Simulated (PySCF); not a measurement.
H₂ClF₂GaO, singlet, at a GFN2-xTB geometry (such geometries of metal compounds can be far from the true shape); SA2-CASSCF(4,3)/STO-3G run with PySCF.

The PySCF input:
```python
from pyscf import gto, scf, mcscf
import numpy

mol = gto.M(
    atom='''
Ga    0.13954374    0.07634560    0.11641820
F     1.71941911   -0.71169695   -0.03043911
F    -0.27014620    0.13436281    1.83837910
Cl   -0.63800547    1.35750856   -1.29949635
O    -0.69790721   -1.95207013    0.14556987
H    -0.98889050   -2.08444303    1.05976510
H     0.04892923   -2.54734795   -0.01331018
''',
    basis='sto-3g',
    verbose=4,
)

mf = scf.RHF(mol)
mf.kernel()
mc = mcscf.CASSCF(mf, 3, 4)
mc.fix_spin_(ss=0.0)
mc = mc.state_average_([0.5, 0.5])
mc.kernel()
```

What the program printed (banner, timings and long lists left out):

```
PySCF version 2.14.0

[INPUT] verbose = 4
[INPUT] num. atoms = 7
[INPUT] num. electrons = 76
[INPUT] charge = 0
[INPUT] spin (= nelec alpha-beta = 2S) = 0
[INPUT] symmetry False subgroup None
[INPUT] Mole.unit = angstrom
[INPUT] Symbol           X                Y                Z      unit          X                Y                Z       unit  Magmom
[...]
nuclear repulsion = 505.20477551044
number of shells = 24
number of NR pGTOs = 132
number of NR cGTOs = 44
basis = sto-3g
ecp = {}

******** <class 'pyscf.scf.hf.RHF'> ********
method = RHF
initial guess = minao
damping factor = 0
level_shift factor = 0
DIIS = <class 'pyscf.scf.diis.CDIIS'>
diis_start_cycle = 1
diis_space = 8
diis_damp = 0
SCF conv_tol = 1e-09
SCF conv_tol_grad = None
SCF max_cycles = 50
direct_scf = True
direct_scf_tol = 1e-13
Set gradient conv threshold to 3.16228e-05
Initial guess from minao.
init E= -2623.74307649348
[...]
cycle= 1 E= -2626.48865076151  delta_E= -2.75  |g|= 0.494  |ddm|= 2.99
[...]
cycle= 2 E= -2626.61644420135  delta_E= -0.128  |g|= 0.119  |ddm|= 1.05
[...]
cycle= 3 E= -2626.62781059936  delta_E= -0.0114  |g|= 0.0455  |ddm|= 0.339
[...]
cycle= 4 E= -2626.6294185674  delta_E= -0.00161  |g|= 0.0132  |ddm|= 0.138
[...]
cycle= 5 E= -2626.62960068633  delta_E= -0.000182  |g|= 0.00389  |ddm|= 0.0555
[...]
cycle= 6 E= -2626.62962019121  delta_E= -1.95e-05  |g|= 0.00156  |ddm|= 0.0166
[...]
cycle= 7 E= -2626.62962414307  delta_E= -3.95e-06  |g|= 0.00052  |ddm|= 0.00948
[...]
cycle= 8 E= -2626.62962460596  delta_E= -4.63e-07  |g|= 0.00014  |ddm|= 0.0033
[...]
cycle= 9 E= -2626.62962463937  delta_E= -3.34e-08  |g|= 4.78e-05  |ddm|= 0.000837
[...]
cycle= 10 E= -2626.62962464371  delta_E= -4.34e-09  |g|= 1.65e-05  |ddm|= 0.000307
[...]
cycle= 11 E= -2626.6296246442  delta_E= -4.87e-10  |g|= 5.65e-06  |ddm|= 9.68e-05
[...]
Extra cycle  E= -2626.62962464423  delta_E= -2.91e-11  |g|= 3.3e-06  |ddm|= 1.61e-05
converged SCF energy = -2626.62962464423

******** <class 'pyscf.mcscf.addons.StateAverageCASSCF'> ********
CAS (2e+2e, 3o), ncore = 36, nvir = 5
max_cycle_macro = 50
max_cycle_micro = 4
conv_tol = 1e-07
conv_tol_grad = None
orbital rotation max_stepsize = 0.02
orbital rotation threshold for CI restart = 0.01
augmented hessian ah_max_cycle = 30
augmented hessian ah_conv_tol = 1e-12
augmented hessian ah_linear dependence = 1e-14
augmented hessian ah_level shift = 1e-08
augmented hessian ah_start_tol = 2.5
augmented hessian ah_start_cycle = 3
augmented hessian ah_grad_trust_region = 3
kf_trust_region = 3
kf_interval = 4
ci_response_space = 4
ci_grad_trust_region = 3
with_dep4 0
natorb = False
canonicalization = True
sorting_mo_energy = False
ao2mo_level = 2
internal_rotation = False
******** <class 'pyscf.mcscf.addons.StateAverageSpinPenaltyFCISolver'> ********
max. cycles = 50
conv_tol = 1e-08
davidson only = True
linear dependence = 1e-12
level shift = 0.001
max iter space = 12
nroots = 2
pspace_size = 400
spin = None
State-average over 2 states with weights [0.5, 0.5]
CASCI E = -2626.52691435296  S^2 = 0.0000000
Set conv_tol_grad to 0.000316228
macro iter   1 ( 21 JK    4 micro), CASSCF E = -2626.55741256466  dE = -3.04982117e-02  S^2 = 0.0000000
               |grad[o]|=0.186  |ddm|=0.0247  |maxRot[o]|=0.222
macro iter   2 ( 21 JK    4 micro), CASSCF E = -2626.56220123612  dE = -4.78867146e-03  S^2 = 0.0000000
               |grad[o]|=0.0718  |ddm|=0.0176  |maxRot[o]|=0.235
macro iter   3 ( 21 JK    4 micro), CASSCF E = -2626.56383057299  dE = -1.62933687e-03  S^2 = 0.0000000
               |grad[o]|=0.0366  |ddm|=0.0152  |maxRot[o]|=0.248
macro iter   4 ( 21 JK    4 micro), CASSCF E = -2626.56440485550  dE = -5.74282513e-04  S^2 = 0.0000000
               |grad[o]|=0.0229  |ddm|=0.0138  |maxRot[o]|=0.137
macro iter   5 ( 21 JK    4 micro), CASSCF E = -2626.56474848094  dE = -3.43625438e-04  S^2 = 0.0000000
               |grad[o]|=0.017  |ddm|=0.00186  |maxRot[o]|=0.138
[...]
               |grad[o]|=0.00676  |ddm|=0.0027  |maxRot[o]|=0.00604
macro iter  31 ( 21 JK    4 micro), CASSCF E = -2626.56668397581  dE = -2.89002428e-05  S^2 = 0.0000000
               |grad[o]|=0.00654  |ddm|=0.00286  |maxRot[o]|=0.00594
macro iter  32 ( 21 JK    4 micro), CASSCF E = -2626.56671749154  dE = -3.35157292e-05  S^2 = 0.0000000
               |grad[o]|=0.00639  |ddm|=0.00282  |maxRot[o]|=0.0061
macro iter  33 ( 21 JK    4 micro), CASSCF E = -2626.56675595496  dE = -3.84634186e-05  S^2 = 0.0000000
               |grad[o]|=0.00631  |ddm|=0.00292  |maxRot[o]|=0.00648
macro iter  34 ( 21 JK    4 micro), CASSCF E = -2626.56680009163  dE = -4.41366778e-05  S^2 = 0.0000000
               |grad[o]|=0.0063  |ddm|=0.00304  |maxRot[o]|=0.007
macro iter  35 ( 21 JK    4 micro), CASSCF E = -2626.56685167701  dE = -5.15853740e-05  S^2 = 0.0000000
               |grad[o]|=0.00637  |ddm|=0.00317  |maxRot[o]|=0.00768
macro iter  36 ( 21 JK    4 micro), CASSCF E = -2626.56691303707  dE = -6.13600587e-05  S^2 = 0.0000000
               |grad[o]|=0.00653  |ddm|=0.00335  |maxRot[o]|=0.00834
macro iter  37 ( 21 JK    4 micro), CASSCF E = -2626.56698678688  dE = -7.37498085e-05  S^2 = 0.0000000
               |grad[o]|=0.0068  |ddm|=0.00356  |maxRot[o]|=0.00921
macro iter  38 ( 21 JK    4 micro), CASSCF E = -2626.56707526801  dE = -8.84811379e-05  S^2 = 0.0000000
               |grad[o]|=0.00721  |ddm|=0.00386  |maxRot[o]|=0.0102
macro iter  39 ( 21 JK    4 micro), CASSCF E = -2626.56718215057  dE = -1.06882560e-04  S^2 = 0.0000000
               |grad[o]|=0.00782  |ddm|=0.00429  |maxRot[o]|=0.0114
macro iter  40 ( 21 JK    4 micro), CASSCF E = -2626.56731181302  dE = -1.29662444e-04  S^2 = 0.0000000
               |grad[o]|=0.00866  |ddm|=0.0049  |maxRot[o]|=0.0128
macro iter  41 ( 21 JK    4 micro), CASSCF E = -2626.56746976723  dE = -1.57954217e-04  S^2 = 0.0000000
               |grad[o]|=0.00981  |ddm|=0.00571  |maxRot[o]|=0.0143
macro iter  42 ( 21 JK    4 micro), CASSCF E = -2626.56766284194  dE = -1.93074703e-04  S^2 = 0.0000000
               |grad[o]|=0.0113  |ddm|=0.00676  |maxRot[o]|=0.0159
macro iter  43 ( 21 JK    4 micro), CASSCF E = -2626.56789718215  dE = -2.34340214e-04  S^2 = 0.0000000
               |grad[o]|=0.0134  |ddm|=0.00803  |maxRot[o]|=0.0178
macro iter  44 ( 21 JK    4 micro), CASSCF E = -2626.56817921492  dE = -2.82032773e-04  S^2 = 0.0000000
               |grad[o]|=0.0159  |ddm|=0.00949  |maxRot[o]|=0.0192
macro iter  45 ( 21 JK    4 micro), CASSCF E = -2626.56851068809  dE = -3.31473169e-04  S^2 = 0.0000000
               |grad[o]|=0.019  |ddm|=0.0115  |maxRot[o]|=0.0201
macro iter  46 ( 21 JK    4 micro), CASSCF E = -2626.56888274678  dE = -3.72058691e-04  S^2 = 0.0000000
               |grad[o]|=0.0225  |ddm|=0.0128  |maxRot[o]|=0.0202
macro iter  47 ( 21 JK    4 micro), CASSCF E = -2626.56927755925  dE = -3.94812465e-04  S^2 = 0.0000000
               |grad[o]|=0.026  |ddm|=0.0133  |maxRot[o]|=0.0191
macro iter  48 ( 21 JK    4 micro), CASSCF E = -2626.56968009020  dE = -4.02530954e-04  S^2 = 0.0000000
               |grad[o]|=0.0289  |ddm|=0.0127  |maxRot[o]|= 0.02
macro iter  49 ( 21 JK    4 micro), CASSCF E = -2626.57006961086  dE = -3.89520659e-04  S^2 = 0.0000000
               |grad[o]|=0.0309  |ddm|=0.00916  |maxRot[o]|=0.0227
macro iter  50 ( 21 JK    4 micro), CASSCF E = -2626.57248932866  dE = -2.41971780e-03  S^2 = 0.0000000
               |grad[o]|=0.0316  |ddm|=0.00565  |maxRot[o]|=0.159
1-step CASSCF not converged,  50 macro (980 JK 190 micro) steps
CASSCF canonicalization
Density matrix diagonal elements [1.95654605 1.49372299 0.54973096]
CASSCF energy = -2626.57248932866
CASCI E = -2626.57248932866  E(CI) = -8.60311102352671  S^2 = 0.0000000
CASCI state-averaged energy = -2626.57248932866
CASCI energy for each state
  State 0 weight 0.5  E = -2626.61542603341 S^2 = 0.0000000
  State 1 weight 0.5  E = -2626.52955262392 S^2 = 0.0000000
```

The run did not converge; its last values are not results.
